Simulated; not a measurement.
`[NH2][GeH3]` + `CO[SiH2]N` → `CO[SiH2][NH][GeH3]` + NH₃  (ligand exchange at a Ge–N bond)

Computed with an electronic-structure code on PBE0-D4/def2-TZVP structures; ΔE is electronic, products minus reactants. CCSD(T)/CBS is the MP2 limit (def2-TZVPP, def2-QZVPP) plus CCSD(T) − MP2 in def2-TZVPP, frozen cores. This one scheme is used for every species. Functionals use def2-TZVPP. For Ge outer-core shells are correlated without core-valence functions, which leaves a few kJ/mol of doubt a bond. Scalar relativity is left out up to krypton. Each species was taken in one conformer, which may not be the lowest.

Problem. Is it downhill or uphill in electronic energy at CCSD(T)/CBS, and by how much? (An estimate is asked.)

Solution. Computed: Downhill: ΔE = -3.1 kcal/mol.

Problem. What do these levels give: PBE-D4, r2SCAN-D4, ωB97X-V, ωB97M-V, PBE, r2SCAN, HF/def2-TZVPP, SCS-MP2/def2-TZVPP, CCSD(T)/def2-TZVPP, SCS-MP2/def2-QZVPP, HF/CBS(def2), CCSD/CBS(def2)? (Best estimate.)

Solution. The calculation gave: PBE-D4 -2.2, r2SCAN-D4 -2.3, ωB97X-V -2.3, ωB97M-V -2.3, PBE -1.2, r2SCAN -2.0, HF/def2-TZVPP -1.9, SCS-MP2/def2-TZVPP -3.0, CCSD(T)/def2-TZVPP -3.2, SCS-MP2/def2-QZVPP -2.9, HF/CBS(def2) -1.9, CCSD/CBS(def2) -2.9 kcal/mol.

Largest T1 diagnostic among the species: 0.011.

The D4 term adds −1.5 kcal/mol with B3LYP and −0.9 kcal/mol with PBE0; it sums over pairs of atoms, weighted by their polarisabilities, and B3LYP, whose exchange is more repulsive, gets the larger term. In def2-TZVPP, CCSD(T) changes the Hartree–Fock value by −1.4 kcal/mol (the triples alone add −0.2 kcal/mol) and MP2 changes it by −1.4 kcal/mol.

B3LYP here is the variant with VWN-RPA as its local correlation; programs differ in this.

Wall times of runs on species here (4 to 14 atoms): PBE-D4/def2-TZVPP single point (4 runs), 1.1 to 9 s each on 2 threads, plus one NVIDIA H100 GPU for one of the runs; PBE0-D4/def2-TZVP vibrational analysis (2 runs), 7.5 to 38 s each on 2 threads. The processor was AMD EPYC 7R13 (where recorded). Some hosts and some GPUs were shared with other jobs. The program was a development build.
